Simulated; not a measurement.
Harmonic frequencies (cm⁻¹) at PBE0-D4/def2-TZVP from the program: 106, 114, 124, 191, 235, 261, 330, 370, 402, 660, 678, 711, 754, 1040, 1101, 1106, 1340, 1431, 1464, 1466, 3016, 3091, 3099, 3903.

Each molecule was computed in one conformer, which needn't be the lowest.

Which molecule is it?
A. `C[N]=[Mo](=[O])([OH])[Cl]`
B. `[CH3][Mo]([NH2])(=[O])=[O]`
C. `C[N]=[Mo](=[O])([OH])[F]`
D. `C[N]=[Mo]([F])([Cl])([Cl])[Cl]`

C.

Wall-clock times of runs on species here: PBE0-D4/def2-TZVP vibrational analysis (4 runs), 93 s to 2.2 min each. They ran on 2 to 8 threads of various AMD EPYC and Arm Neoverse processors, plus one NVIDIA H100 GPU for one of the runs. Shared hosts and GPUs; development build.
